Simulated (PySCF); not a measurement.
## Magnetisability: SMILES C#[C][GaH]/[CH]=[CH]\[GeH3], C4H7GaGe

Cartesian coordinates in Å; atom numbers follow the order of the lines, from 1:
```xyz
13

C     4.0150    1.2424   -0.3671
C     2.8050    1.1412   -0.2403
Ga    0.9006    0.9537   -0.0627
C     0.2620   -0.8916   -0.0211
C    -1.0015   -1.3529    0.0516
Ge   -2.6605   -0.3328    0.0969
H     5.0818    1.3343   -0.4749
H     0.0350    2.2454    0.0517
H     1.0582   -1.6513   -0.0465
H    -1.1502   -2.4438    0.0819
H    -3.6065   -0.8811   -0.9886
H    -3.3442   -0.5191    1.4656
H    -2.4011    1.1603   -0.1509
```

Computed, not measured: GIAO PBE0/pcSseg-1 magnetisability, rotational g tensor and spin-rotation constants, non-relativistic, gas phase in PySCF 2.14.0. Geometry: PBE0-D3(BJ)/def2-SVP.

The calculation is non-relativistic, which matters for the atoms heavier than Zn.

(1) How diamagnetic is it, and how anisotropic?

(2) Split it along the inertial axes a, b, c into diamagnetic and paramagnetic parts about the centre of mass, with the quadrupole moment.

(3) And the rotational g tensor?

Results:

(1) Isotropic -1352 × 10⁻³⁰ J/T², or -81.4 × 10⁻⁶ cm³/mol; principal values -1495, -1334, -1225 × 10⁻³⁰ J/T², anisotropy 235 × 10⁻³⁰ J/T² (root of half the summed squared differences of the principal values). The susceptibility is in cgs units.

(2) 
| axis | χ (10⁻⁶ cm³/mol) | diamagnetic (10⁻⁶ cm³/mol) | paramagnetic (10⁻⁶ cm³/mol) | summed x² of all electrons (Å²) | quadrupole Θ (D Å) |
| --- | --- | --- | --- | --- | --- |
| a | -78.3 | -292.5 | 214.2 | 505.6 | +4.82 |
| b | -75.8 | -2212.3 | 2136.5 | 53.1 | -2.76 |
| c | -90.0 | -2370.1 | 2280.1 | 15.9 | -2.06 |

Anisotropies 2χaa − χbb − χcc = +9.2 and 2χbb − χaa − χcc = +16.8 × 10⁻⁶ cm³/mol. Θ is traceless in Buckingham's convention.

(3) 
```tsv
axis	rotational constant (GHz)	g	nuclear part	electronic part
a	7.2950	-0.1000	0.6341	-0.7341
b	0.5039	-0.0065	0.4993	-0.5058
c	0.4744	-0.0030	0.5051	-0.5081
```
Asymmetric top; isotopes 12C, 69Ga, 74Ge, 1H; no vibrational averaging.

Run time: a run of the PySCF calculation behind this (13 atoms in its input) took 55 s on one thread of Arm Neoverse N1, with a peak memory of 0.94 GiB. The host was shared, so the time is rough.
